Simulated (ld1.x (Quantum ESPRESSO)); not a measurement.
# chromium (Cr) ultrasoft: all-electron and pseudo phase curves

```
Element                 : chromium (Cr)
Generator               : ld1.x (Quantum ESPRESSO) 7.5
Type                    : ultrasoft
Functional              : PBE
Relativity              : scalar-relativistic
Frozen core             : [Ne]
Valence charge          : 14
Reference configuration : 3s2 3p6 3d5 4s0.75 4p0.25
Partial waves           : 3s (bound): rcut 1.20, rcutus 1.60 bohr; 4s (bound): rcut 1.20, rcutus 1.60 bohr; 3p (bound): rcut 1.35, rcutus 1.80 bohr; 4p (bound): rcut 1.35, rcutus 1.80 bohr; 3d (bound): rcut 1.25, rcutus 1.75 bohr; 3d channel at 0.6 Ry: rcut 1.25, rcutus 1.75 bohr
Local potential         : all-electron potential smoothed inside 1.60 bohr (lloc = -1)
Core correction         : a·sin(br)/r model core inside 1.48 bohr
Augmentation charge     : PSQ, inside the norm-conserving radii
```

The phase is arctan(r·u′/u) with u = r·R(r), unwrapped; energies in Ry, scanned from -7 to 5 Ry. A pole is an energy at which the radial function vanishes at the test radius. The pseudo phase is shifted by a multiple of π to meet the all-electron one at the reference energy, and phase errors are pseudo minus all-electron; the curves can meet again beyond the range given. Levels narrower than the energy grid can be missing from the lists of poles.

Problem. For each channel, where are the poles, and over which energies does the pseudopotential scatter like the atom?

Solution.

```
channel  radius (bohr)  reference energy (Ry)  poles, all-electron  poles, pseudo  unbroken range about the reference energy with phases within 0.05 rad  phase error 1 Ry above the reference energy (rad)
      s           1.95                  -0.31                -5.29          -5.29                                                        the whole range                                             +0.001
      p           1.95                  -0.09                -3.08    -3.08, 4.83                                                              below 1.4                                             -0.010
      d           1.95                  -0.24                 0.46           0.46                                                              below 4.0                                             -0.000
```

The ghost test of this file was not conclusive. Its overlap operator is not positive definite in a basis up to 400 Ry (lowest eigenvalue s -0.11), so the file is unfit for use: the generalised eigenproblem breaks down once the basis is large enough, and its test numbers describe a broken file.

Phases in the d channel:

```json
{"E (Ry)": "-7.00", "all-electron": "1.378", "pseudo": "1.379"}
{"E (Ry)": "-6.48", "all-electron": "1.371", "pseudo": "1.371"}
{"E (Ry)": "-5.96", "all-electron": "1.362", "pseudo": "1.362"}
{"E (Ry)": "-5.44", "all-electron": "1.352", "pseudo": "1.353"}
{"E (Ry)": "-4.92", "all-electron": "1.341", "pseudo": "1.341"}
{"E (Ry)": "-4.40", "all-electron": "1.327", "pseudo": "1.327"}
{"E (Ry)": "-3.88", "all-electron": "1.311", "pseudo": "1.311"}
{"E (Ry)": "-3.36", "all-electron": "1.290", "pseudo": "1.290"}
{"E (Ry)": "-2.84", "all-electron": "1.262", "pseudo": "1.263"}
{"E (Ry)": "-2.32", "all-electron": "1.224", "pseudo": "1.224"}
{"E (Ry)": "-1.80", "all-electron": "1.162", "pseudo": "1.162"}
{"E (Ry)": "-1.28", "all-electron": "1.042", "pseudo": "1.042"}
{"E (Ry)": "-0.76", "all-electron": "0.677", "pseudo": "0.677"}
{"E (Ry)": "-0.24", "all-electron": "-0.818", "pseudo": "-0.818"}
{"E (Ry)": "0.28", "all-electron": "-1.488", "pseudo": "-1.488"}
{"E (Ry)": "0.80", "all-electron": "-1.671", "pseudo": "-1.671"}
{"E (Ry)": "1.32", "all-electron": "-1.776", "pseudo": "-1.776"}
{"E (Ry)": "1.84", "all-electron": "-1.867", "pseudo": "-1.867"}
{"E (Ry)": "2.36", "all-electron": "-1.974", "pseudo": "-1.972"}
{"E (Ry)": "2.88", "all-electron": "-2.128", "pseudo": "-2.124"}
{"E (Ry)": "3.40", "all-electron": "-2.401", "pseudo": "-2.386"}
{"E (Ry)": "3.92", "all-electron": "-2.931", "pseudo": "-2.884"}
{"E (Ry)": "4.44", "all-electron": "-3.635", "pseudo": "-3.568"}
{"E (Ry)": "4.96", "all-electron": "-4.088", "pseudo": "-4.037"}
```

The calculation behind this took 1.4 s of wall time on one thread (processor not recorded).
